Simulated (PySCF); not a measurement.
FGe (SMILES [F][Ge]), doublet, at a GFN2-xTB geometry; PySCF with HF/cc-pVTZ.

This input is right and runs as meant.

Here is a job for PySCF.
```python
from pyscf import gto, scf

mol = gto.M(
    atom='''
Ge   -0.00000000   -0.00000000   -0.40135630
F     0.00000000    0.00000000    1.42704462
''',
    basis='cc-pvtz',
    spin=1,
    verbose=3,
)

mf = scf.UHF(mol)
mf.kernel()
```

It converges to -2174.88569 Eh.

Edit:
```diff
 mf = scf.UHF(mol)
+mf.max_cycles = 200
+mf.conv_tol = 1e-2
 mf.kernel()
```

**Question.** Predict the outcome of the edited job.

**Answer.** mf.max_cycles is no attribute (max_cycle is), and conv_tol is loose. The run ends without an error and gives nearly the same energy, 96.3 µEh from the correct input's -2174.88569 Eh.

Edit:
```diff
     spin=1,
+    max_memory=4,
 )
```

**Question.** What does the program do after this edit?

**Answer.** max_memory was typed in GB, but PySCF reads MB. The program accepts it and gives the same energy as the correct input, -2174.88569 Eh, but the run takes several times as long (roughly 9 s against 2 s on shared cores), so here the slip costs only time.

Edit:
```diff
-F     0.00000000    0.00000000    1.42704462
+F     0,00000000    0.00000000    1.42704462
 ''',
```

**Question.** Predict the outcome of the edited job.

**Answer.** A coordinate of atom 2 has a decimal comma. The run ends without an error, but with the wrong result: -2132.46489 Eh against -2174.88569 Eh for the correct input (42.42 Eh). Signs: nuclear repulsion 379.72 Eh in place of 83.35 Eh; <S^2> 0.81 in place of 0.77.

Edit:
```diff
     atom='''
-Ge   -0.00000000   -0.00000000   -0.40135630
-F     0.00000000    0.00000000    1.42704462
+Ge   -0.00000000   -0.00000000   -0.75845349
+F     0.00000000    0.00000000    2.69672350
 ''',
```

**Question.** Predict the outcome of the edited job.

**Answer.** Coordinates in bohr were typed where the program reads ångström. The run ends without an error, but with the wrong result: -2174.69578 Eh against -2174.88569 Eh for the correct input (119.2 kcal/mol). Signs: nuclear repulsion 44.11 Eh in place of 83.35 Eh; dipole moment 13.06 D in place of 2.57 D.
